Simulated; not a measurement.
Input (PBE/def2-TZVPD):

Input:
```yaml
crystal:
  periodic: [false, false, false]
  atoms:
    - {symbol: B, position_ang: [-0.00000000, -0.00000000, -0.73134743]}
    - {symbol: O, position_ang: [0.00000000, 0.00000000, 0.45709214]}
basis:
  gaussian:
    orbitals: def2-TZVPD
hamiltonian:
  xc: {name: PBE}
total_charge: 1
output: {forces: true}
```

Output:

```
WARN dft: RAYON_NUM_THREADS=1 ignored (pool sized by the plan → 1); use --threads N
Functional definition: PBE
integrals: 0.01 GiB planned
349 factors; their error is unknown
mean field: 0.12 GiB planned
mean field evaluation 1: about -2676.1000 eV, gradient 1.3e2 eV
mean field evaluation 2: about -2467.6584 eV, gradient 2.4e2 eV
mean field evaluation 4: about -2705.3538 eV, gradient 2.8e1 eV
mean field evaluation 8: about -2706.7986 eV, gradient 2.0e-1 eV
mean field evaluation 16: about -2706.7970 eV, gradient 1.0e-5 eV
mean field evaluation 32: about -2706.7970 eV, gradient 1.0e-5 eV
mean field -2706.79703842 eV, -99.4729564289 hartree, gradient 1.0e-5 eV, S^2 0.000000; 3 other end points of the search recorded, 0 dependent functions left out
the calculation of the forces begins
reference -2706.79707088 eV, -99.4729576220 hartree; 6, 6 occupied and 71, 71 virtual orbitals, 349 factors
Total energy: -2706.79707088 eV, -99.4729576220 hartree
Atom 0 at    -0.000000    -0.000000    -0.731347 Å, force     0.000000    -0.000000    -1.460179 eV/Å
Atom 1 at     0.000000     0.000000     0.457092 Å, force    -0.000000     0.000000     1.460179 eV/Å
Dipole moment:     0.000000    -0.000000    -1.159794 e Å
```
